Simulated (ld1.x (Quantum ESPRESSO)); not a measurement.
## Pu (Z = 94), TM semilocal: configuration errors across variants

| Item | Value |
| --- | --- |
| Element | Pu |
| Generator | ld1.x (Quantum ESPRESSO) 7.5 |
| Type | norm-conserving Troullier–Martins (semilocal form) |
| Functional | LDA (PZ) |
| Relativity | scalar-relativistic |
| Frozen core | [Rn] |
| Valence charge | 8 |
| Reference configuration | 5f5 6d1 7s2 7p0 |
| Partial waves | 7p (bound, empty): rc 3.95 bohr; 6d (bound): rc 2.50 bohr; 5f (bound): rc 1.75 bohr; 7s (bound): rc 2.80 bohr |
| Local potential | the s channel |
| Core correction | a·sin(br)/r model core inside 1.10 bohr |

All-electron excitation energies from the reference (eV): (1) 5f6 6d0 7s2 7p0 -1.797; (2) 5f6 6d0 7s1 7p0 4.779; (3) 5f6 6d0 7s0 7p0 16.762; (4) 5f6 6d0 7s1.5 7p0 0.843; (5) 5f5 6d1 7s1 7p0 7.161; (6) 5f6 6d0 7s0 7p2 4.732; (7) 5f4 6d0 7s0 7p0 74.562; (8) 5f5 6d1 7s2 7p0 spin -3.467; (9) 5f6 6d0 7s2 7p0 spin -5.847.

Spin tests fill each open shell by Hund’s rule, majority spin first.

A semilocal file is local in each channel, so a ghost entry of none says nothing of the separable form that plane-wave codes build from it.

2 further variants failed, have other tests or another functional or relativity, and are left out.

Errors AE − PS in meV (a dash: test not solved or not reliable):

| change | (1) | (2) | (3) | (4) | (5) | (6) | (7) | (8) | (9) | bound ghosts |
| --- | --- | --- | --- | --- | --- | --- | --- | --- | --- | --- |
| base | -317 | -375 | -458 | -345 | -8.7 | -309 | -1737 | +631 | +280 | none |
| wave 5f (bound): rc 1.75 bohr becomes 5f (bound): rc 2.52 bohr | -241 | -271 | -308 | -257 | -8.5 | -189 | -1644 | +749 | +559 | none |
| wave 7p (bound): rc 3.95 bohr becomes 7p (bound): rc 5.52 bohr | -317 | -375 | -458 | -345 | -8.7 | -306 | -1737 | +631 | +280 | none |
| core correction a·sin(br)/r model core inside 1.94 bohr | -298 | -352 | -428 | -324 | -8.6 | -284 | -1688 | +2906 | +2908 | none |
| all radii but the core radius scaled by about 0.86 (s 2.40, p 3.38, d 2.14, f 1.50 bohr) | -216 | -272 | -298 | -247 | -2.3 | -215 | -2007 | +599 | +361 | none |

Task: Give the same row for: wave 6d (bound): rc 2.50 bohr becomes 6d (bound): rc 1.76 bohr.

Result: -307, -364, -445, -334, -8.7, -297, -1751, +632, +293; bound ghosts: none.

Cost: 6 timed runs behind this took 3.7 to 3.9 s of wall time each (median 3.8 s), on one thread (processor not recorded).
